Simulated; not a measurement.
Ionisation ladder of curium, from Cm45+ to Cm56+. Each ion is in the ground configuration listed by NIST, and IE = E(next ion) - E(this ion). Method: Dirac Kohn-Sham, BLYP, spin-unpolarised, spherical densities, finite nucleus; open shells fill j = l - 1/2 first; Fermi nuclear charge, rms radius 5.8153 fm; computed with a radial shooting solver on a logarithmic mesh with Libxc functionals.

| species | configuration | IE, Delta-SCF (eV) | <r> HOMO (bohr) | IE, NIST (eV) | kind | error (eV) |
|---|---|---|---|---|---|---|
| Cm45+ | [Kr] 4d10 4f5 | 2266.8 | 0.286 | 2240 | theory | +26.8 |
| Cm46+ | [Kr] 4d10 4f4 | 2346.3 | 0.283 | 2320 | theory | +26.3 |
| Cm47+ | [Kr] 4d10 4f3 | 2426.9 | 0.281 | 2410 | theory | +16.9 |
| Cm48+ | [Kr] 4d10 4f2 | 2508.4 | 0.278 | 2490 | theory | +18.4 |
| Cm49+ | [Kr] 4d10 4f1 | 2591.0 | 0.276 | 2580 | theory | +11.0 |
| Cm50+ | [Kr] 4d10 | 2978.3 | 0.302 | 2976 | theory | +2.3 |
| Cm51+ | [Kr] 4d9 | 3054.4 | 0.300 | 3050 | theory | +4.4 |
| Cm52+ | [Kr] 4d8 | 3131.1 | 0.299 | 3125 | theory | +6.1 |
| Cm53+ | [Kr] 4d7 | 3208.3 | 0.297 | 3207 | theory | +1.3 |
| Cm54+ | [Kr] 4d6 | 3286.1 | 0.296 | 3284 | theory | +2.1 |
| Cm55+ | [Kr] 4d5 | 3364.4 | 0.294 | 3360 | theory | +4.4 |
| Cm56+ | [Kr] 4d4 | 3519.3 | 0.285 | 3515 | theory | +4.3 |

Reference values: NIST Atomic Spectra Database (exp. = measured, semi-emp. = semi-empirical, theory = theoretical value adopted there). The ionisation energy per charge of the ion left behind rises most, in proportion, at Cm50+ ([Kr] 4d10), from 51.819 to 58.398 eV. Spin polarisation and multiplet splitting are left out, so open shells lie too high by an amount that depends on their filling.

Beside tabulated values, note that spin-unpolarised runs miss the spin-polarisation part of the exchange energy of open shells.

Cost: 13 timed runs behind this needed 0.1 to 3.5 s of wall time each (median 0.1 s), on one thread (processor not recorded).
